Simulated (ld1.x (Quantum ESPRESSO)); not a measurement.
Values are calculated unless marked as measured or tabulated.
# Hardness and transferability of assorted potentials

Generated with ld1.x 7.5 (TM, RRKJ, ultrasoft, PAW), atompaw 4.2 or ONCVPSP 4.0.1. The cutoff is in Ry: for ld1.x and atompaw files where the sum of valence levels is converged to 10 mRy in a Bessel basis, for ONCV files where the hardest occupied wave has 1 mHa per electron of residual kinetic energy. The error is the largest all-electron minus pseudo excitation energy over each file’s own four to seven test configurations (ionisations up to +4, promotions, holes and added fractions of an electron), all of which were solved. The labels leave out finer settings (local radius, basis sizes, second energies), which also bear on the numbers. Spin-polarised tests are not counted. The rows are a selection from randomly drawn settings: files with unsolved tests, undetermined cutoffs or missed reference levels are left out.

A true bound ghost makes a file unfit for plane-wave use even where its test errors are small: the radial tests pick states by their node count and pass the ghost by.

```tsv
element	potential	cutoff (Ry)	largest error (meV)	bound ghosts
Cu	TM semilocal, LDA (PZ), scalar-relativistic, rc 1.45/1.50/1.05 (spd), local s, core correction no, reference 3d8 4s0 4p0	200	-302	none
Ga	RRKJ, LDA (PZ), scalar-relativistic, rc 1.50/1.85/0.95 (spd), local s, core correction no, reference 3d10 4s2 4p0.5	200	-680	none
Nb	TM, revPBE, scalar-relativistic, rc 2.20/2.80/2.50 (spd), local d, core correction yes, reference 4d3 5s2 5p0	30	-1005	s, p
Te	PAW, PBE, scalar-relativistic, rc 1.70/2.00/1.10 (spd), local smoothed, core correction yes, reference 4d10 5s1 5p5	120	-14	s, p
Pm	RRKJ, revPBE, scalar-relativistic, rc 3.65/3.70/2.75 (spd), local s, core correction no, reference 5d1 6s2 6p0	12	+194	none
Hg	ultrasoft, LDA (PZ), scalar-relativistic, rc 2.15/2.95/1.95 (spd), local smoothed, core correction yes, reference 5d10 6s1 6p0	30	-75	none
Bi	RRKJ, PBE, scalar-relativistic, rc 1.65/1.85/1.55 (spd), local s, core correction no, reference 5d10 6s2 6p1.5	55	-160	none
```

**Question.** Fill in the row for Rh: TM, PBE, scalar-relativistic, rc 1.15/1.70/1.56 (spd), local p, core correction no, reference 4s2 4p6 4d9 5s0 5p0.

**Answer.** cutoff 110 Ry, largest error +338 meV, bound ghosts: none.

**Question.** Fill in the row for Ac: TM, BLYP, scalar-relativistic, rc 3.00/3.30/2.70/2.80 (spdf), local s, core correction yes, reference 6p6 6d1 7s2 7p0.

**Answer.** cutoff 10 Ry, largest error -481 meV, bound ghosts: none.

Run times: 9 timed runs behind this needed 1.5 to 3.7 s of wall time each (median 2.6 s), on one thread (processor not recorded).
